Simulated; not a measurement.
Species: Th. Configuration: [Rn] 6d2 7s2. Method: Dirac Kohn-Sham, SOGGA, spin-unpolarised, spherical densities, point nucleus; open shells fill j = l - 1/2 first; computed with a radial shooting solver on a logarithmic mesh with Libxc functionals.

Unscreened Slater integrals over Kohn-Sham orbitals (cm^-1). Large and small components are both included. Empty in this configuration: 6d5/2.

integral          value
F0(6d3/2,6d3/2)   64783
F2(6d3/2,6d3/2)   33393
F0(6d3/2,7s1/2)   54094
G2(6d3/2,7s1/2)   20154
F0(6d3/2,6p3/2)   76918
F2(6d3/2,6p3/2)   35800
G1(6d3/2,6p3/2)   39592
G3(6d3/2,6p3/2)   24606
F0(6d3/2,6p1/2)   79069
G1(6d3/2,6p1/2)   31237
F0(6d3/2,6d5/2)   62957
F2(6d3/2,6d5/2)   32319
G2(6d3/2,6d5/2)   32249
G4(6d3/2,6d5/2)   21152
F0(7s1/2,7s1/2)   48583
F0(7s1/2,6p3/2)   59473
G1(7s1/2,6p3/2)  6550.1
F0(7s1/2,6p1/2)   60341
G1(7s1/2,6p1/2)  4020.4
F0(7s1/2,6d5/2)   53139
G2(7s1/2,6d5/2)   21331
F0(6p3/2,6p3/2)  101360
F2(6p3/2,6p3/2)   55333
F0(6p3/2,6p1/2)  107230
G2(6p3/2,6p1/2)   55642
F0(6p3/2,6d5/2)   73825
F2(6p3/2,6d5/2)   33119
G1(6p3/2,6d5/2)   34956
G3(6p3/2,6d5/2)   21772
F0(6p1/2,6p1/2)  114730
F0(6p1/2,6d5/2)   75678
G3(6p1/2,6d5/2)   16953
F0(6d5/2,6d5/2)   61283
F2(6d5/2,6d5/2)   31452
F4(6d5/2,6d5/2)   20597

Timing: the run behind this took 0.27 s (wall time) on one thread (processor not recorded).
